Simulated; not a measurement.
The numbers below are computed, except where a source is named.
Zn I, 30 electrons, occupied as [Ar] 3d10 4s1.75 5s0.25 (fractional occupations, a model configuration). Level of theory: Dirac Kohn-Sham, PBE, spin-unpolarised, spherical densities, finite nucleus; Fermi nuclear charge, rms radius 3.9283 fm (a radial shooting solver on a logarithmic mesh with Libxc functionals).

Normalised radial functions P(r) = r R(r) (large component), r in bohr:

r,3p3/2
0.008097,0.0177
0.01298,0.0421
0.02081,0.0956
0.03337,0.2026
0.05349,0.3829
0.08576,0.5979
0.1386,0.6502
0.2222,0.2083
0.3562,-0.7006
0.5711,-1.2693
0.9156,-0.9189
1.468,-0.3053
2.353,-0.0395
3.773,-0.0013
6.048,0.0000
9.697,0.0000
15.67,0.0000
25.12,0.0000

3p3/2: eigenvalue -83.891 eV, 1 radial node at r = 0.251 bohr, <r> = 0.717 bohr, 90 % of the charge inside 1.11 bohr.

The run behind this needed 0.19 s of wall time on one thread (processor not recorded).
